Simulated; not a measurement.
Values are calculated unless marked as measured or tabulated.
Species: Ge11+. Configuration: [Ne] 3s1.75 3p6 3d3 4f0.25 (fractional occupations, a model configuration).

Level of theory: scalar-relativistic Kohn-Sham, LDA (Slater exchange, Perdew-Wang correlation), spin-unpolarised, spherical densities, point nucleus (a radial shooting solver on a logarithmic mesh with Libxc functionals).

Energy parts (hartree):
| part | energy |
|---|---|
| total | -2041.73261 |
| kinetic | 2079.46903 |
| electron-nucleus | -4679.55134 |
| Hartree | 624.32450 |
| exchange-correlation | -65.97480 |

Orbitals (lengths in bohr, moments of r in powers of bohr):
| orbital | occ. | eigenvalue (hartree) | <1/r> | <r> |
|---|---|---|---|---|
| 1s | 2 | -413.8468 | 32.33 | 0.04707 |
| 2s | 2 | -62.22550 | 7.109 | 0.2099 |
| 2p | 6 | -55.93708 | 6.972 | 0.1834 |
| 3s | 1.75 | -16.49334 | 2.495 | 0.5760 |
| 3p | 6 | -14.51436 | 2.388 | 0.5766 |
| 3d | 3 | -11.36453 | 2.208 | 0.5502 |
| 4s | 0 | -6.95886 | 1.128 | 1.245 |
| 4p | 0 | -6.28170 | 1.071 | 1.295 |
| 4d | 0 | -5.24612 | 0.9749 | 1.370 |
| 4f | 0.25 | -4.32232 | 0.8310 | 1.383 |
| 5f | 0 | -2.69668 | 0.5153 | 2.523 |

The highest occupied level is 4f at -117.62 eV. The configuration is held as typed, so some empty levels lie below it. The density falls to 0.001 e/bohr^3 at r = 2.13 bohr.

The run behind this took 0.1 s of wall time on one thread (processor not recorded).
